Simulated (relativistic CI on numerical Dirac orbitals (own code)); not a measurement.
Calculated levels, Bh⁵⁰⁺

Computed by Dirac-Coulomb-Breit CI, separate exchange-only KLI orbitals for each configuration, a model potential for QED, unscaled Slater integrals (own radial code, finite nucleus).

Configuration list (outside the closed core [Ar] 3d10): 4s2 4p6 4d10 4f11, 4s2 4p6 4d9 4f12, 4s2 4p6 4d10 4f10 5s, 4s2 4p6 4d8 4f13, 4s2 4p6 4d10 4f9 5s2, 4s2 4p5 4d10 4f12, 4s2 4p6 4d10 4f10 5p, 4s2 4p6 4d10 4f10 5d, 4s2 4p4 4d10 4f13, 4s 4p6 4d10 4f12, 4s2 4p5 4d9 4f13, 4p6 4d10 4f13, 4s 4p6 4d9 4f13, 4s 4p5 4d10 4f13, 4s 4p6 4d10 4f11 5s, 4p6 4d10 4f12 5s. Levels of other configurations are missing.

The lowest level is 4s2 4p6 4d10 4f11 4I°_15/2, with 76 % of that term; Hund's rules for 4s2 4p6 4d10 4f11 give 4I° with J = 15/2, in agreement.

| No. | Configuration | Term | J | E (10³ cm⁻¹) | % | Next component (%) | Lifetime (s) |
| --- | --- | --- | --- | --- | --- | --- | --- |
| 1 | 4s2 4p6 4d10 4f11 | 4I° | 15/2 | 0.0 | 76 | 22 2K° |  |
| 2 | 4s2 4p6 4d10 4f11 | 2G° | 9/2 | 44.3 | 47 | 34 4F° |  |
| 3 | 4s2 4p6 4d10 4f11 | 2H° | 11/2 | 63.7 | 51 | 38 4G° | 7.22e-01 |
| 4 | 4s2 4p6 4d10 4f11 | 2P° | 3/2 | 73.3 | 39 | 37 2D° |  |
| 5 | 4s2 4p6 4d10 4f11 | 2D° | 5/2 | 130.9 | 59 | 16 4D° | 1.64e-02 |
| 6 | 4s2 4p6 4d10 4f11 | 2F° | 7/2 | 162.5 | 49 | 19 4D° | 4.07e-02 |
| 7 | 4s2 4p6 4d10 4f11 | 4I° | 13/2 | 227.4 | 92 | 7 2K° | 2.67e-06 |
| 8 | 4s2 4p6 4d10 4f11 | 2H° | 9/2 | 269.9 | 39 | 36 4F° | 4.05e-06 |
| 9 | 4s2 4p6 4d10 4f11 | 4G° | 11/2 | 281.6 | 39 | 35 2H° | 8.43e-06 |
| 10 | 4s2 4p6 4d10 4f11 | 4F° | 7/2 | 285.7 | 62 | 33 2G° | 3.55e-06 |
| 11 | 4s2 4p6 4d10 4f11 | 2K° | 15/2 | 293.0 | 55 | 23 2L° | 5.93e-06 |
| 12 | 4s2 4p6 4d10 4f11 | 4S° | 3/2 | 293.1 | 49 | 25 2D° | 4.30e-06 |
| 13 | 4s2 4p6 4d10 4f11 | 4G° | 9/2 | 314.2 | 69 | 15 4F° | 3.59e-06 |
| 14 | 4s2 4p6 4d10 4f11 | 2D° | 5/2 | 320.9 | 53 | 30 4F° | 8.41e-06 |
| 15 | 4s2 4p6 4d10 4f11 | 2P° | 1/2 | 334.3 | 78 | 22 4D° | 6.40e-06 |
| 16 | 4s2 4p6 4d10 4f11 | 2I° | 13/2 | 341.4 | 68 | 31 2K° | 3.43e-05 |
| 17 | 4s2 4p6 4d10 4f11 | 2I° | 11/2 | 349.2 | 47 | 41 2H° | 9.54e-06 |
| 18 | 4s2 4p6 4d10 4f11 | 2L° | 17/2 | 357.5 | 100 |  | 9.75e-05 |
| 19 | 4s2 4p6 4d10 4f11 | 4D° | 3/2 | 358.8 | 43 | 39 2D° | 3.83e-06 |
| 20 | 4s2 4p6 4d10 4f11 | 4D° | 7/2 | 364.5 | 66 | 13 4G° | 6.30e-06 |
| 21 | 4s2 4p6 4d10 4f11 | 2F° | 5/2 | 364.7 | 35 | 33 4G° | 4.12e-06 |
| 22 | 4s2 4p6 4d10 4f11 | 2H° | 9/2 | 407.5 | 60 | 33 2G° | 2.11e-05 |
| 23 | 4s2 4p6 4d10 4f11 | 2G° | 7/2 | 455.0 | 79 | 14 2F° | 1.30e-05 |
| 24 | 4s2 4p6 4d10 4f11 | 4I° | 11/2 | 478.9 | 69 | 25 2H° | 1.58e-06 |
| 25 | 4s2 4p6 4d10 4f11 | 4I° | 9/2 | 507.7 | 42 | 32 2G° | 2.25e-06 |
| 26 | 4s2 4p6 4d10 4f11 | 4F° | 5/2 | 541.6 | 47 | 30 2D° | 2.24e-06 |
| 27 | 4s2 4p6 4d10 4f11 | 4F° | 3/2 | 545.7 | 32 | 31 2P° | 2.09e-06 |
| 28 | 4s2 4p6 4d10 4f11 | 2F° | 5/2 | 548.2 | 74 | 15 4G° | 5.80e-06 |
| 29 | 4s2 4p6 4d10 4f11 | 2G° | 7/2 | 548.6 | 51 | 36 4G° | 2.99e-06 |
| 30 | 4s2 4p6 4d10 4f11 | 2K° | 13/2 | 551.5 | 62 | 31 2I° | 3.43e-06 |
| 31 | 4s2 4p6 4d10 4f11 | 2L° | 15/2 | 584.0 | 76 | 23 2K° | 3.40e-06 |
| 32 | 4s2 4p6 4d10 4f11 | 2F° | 7/2 | 593.7 | 46 | 32 4G° | 1.56e-06 |
| 33 | 4s2 4p6 4d10 4f11 | 2D° | 3/2 | 593.8 | 40 | 32 4D° | 2.75e-06 |
| 34 | 4s2 4p6 4d10 4f11 | 4D° | 5/2 | 598.9 | 39 | 31 2D° | 2.10e-06 |
| 35 | 4s2 4p6 4d10 4f11 | 4D° | 1/2 | 600.1 | 78 | 22 2P° | 2.51e-06 |
| 36 | 4s2 4p6 4d10 4f11 | 2H° | 11/2 | 605.7 | 48 | 46 2I° | 3.35e-06 |
| 37 | 4s2 4p6 4d10 4f11 | 2G° | 9/2 | 656.7 | 65 | 27 2H° | 3.16e-06 |
| 38 | 4s2 4p6 4d10 4f11 | 2H° | 9/2 | 749.2 | 46 | 32 4I° | 1.41e-06 |
| 39 | 4s2 4p6 4d10 4f11 | 2F° | 7/2 | 780.9 | 80 | 14 2G° | 2.36e-06 |
| 40 | 4s2 4p6 4d10 4f11 | 2D° | 3/2 | 821.0 | 54 | 16 4F° | 1.34e-06 |
| 41 | 4s2 4p6 4d10 4f11 | 2F° | 5/2 | 877.4 | 59 | 20 4G° | 1.12e-06 |
| 42 | 4f10(5I) 5s | 6I | 17/2 | 3356.2 | 52 | 38 4K | 1.09e-06 |
| 43 | 4f10(5I) 5s | 4I | 15/2 | 3381.4 | 38 | 26 2K | 4.00e-07 |
| 44 | 4f10(3G) 5s | 4G | 11/2 | 3425.9 | 48 | 19 6F | 3.16e-07 |
| 45 | 4f10(1D) 5s | 2D | 5/2 | 3440.4 | 27 | 25 4P | 1.31e-07 |

Energies count from the lowest computed level; ° marks odd parity; lifetimes are radiative, by E1, M1, E2, M2 decay to levels of this space only; some are left blank where a channel outside the calculation adds to the decay or the decay crosses a small, uncertain gap. Percentages are summed over parent terms; the parents shown are those of the largest component, closed shells are left out there.

The mean weight of the leading LS term, summed over parents, in these 45 levels is 56 %, and that of the leading jj configuration (from the same eigenvectors) 97 %, so jj coupling describes them better and the LS labels are nominal.

At this charge energies of transitions that change n are usually good to better than 1 %, and those within a shell (Δn = 0) to a few per cent.

LS names give the leading component of a level, which can be under half, so a name can repeat, a term be missing and a line seem to break the LS rules.

Timing: the run behind this needed 3.3 s of wall time on one thread (processor not recorded).
